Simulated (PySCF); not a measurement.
PySCF was given this input:
```python
from pyscf import gto, scf, dft

mol = gto.M(
    atom='''
C    -0.513902    0.076268    0.022236
O     0.764491   -0.113457   -0.033078
H    -1.000216   -0.074947    1.060916
H    -0.878623    1.133456   -0.273663
H    -1.153683   -0.608455   -0.656041
''',
    basis='def2-svpd',
    charge=-1,
    spin=0,
    verbose=4,
)

mf = dft.RKS(mol)
mf.xc = 'wb97m_v'
mf.kernel()
```

Task: What does this run give for the HOMO-LUMO gap, HOMO energy, nuclear repulsion energy, total energy, Mulliken (on the basis functions themselves) charges in atom order?

Result: 
HOMO-LUMO gap: 8.21 eV (the anion's LUMO lies above zero, so it is unbound, and its energy and this gap depend on how diffuse the basis is)
HOMO energy: -1.64 eV
nuclear repulsion energy: 34.8653 Eh
total energy: -114.969806 Ha
Mulliken (on the basis functions themselves) charges in atom order: C1 0.36, O2 -0.84, H3 -0.18, H4 -0.18, H5 -0.18

Task: Roughly what does it cost on one core?

Result: about 30 core-seconds (a rough figure).
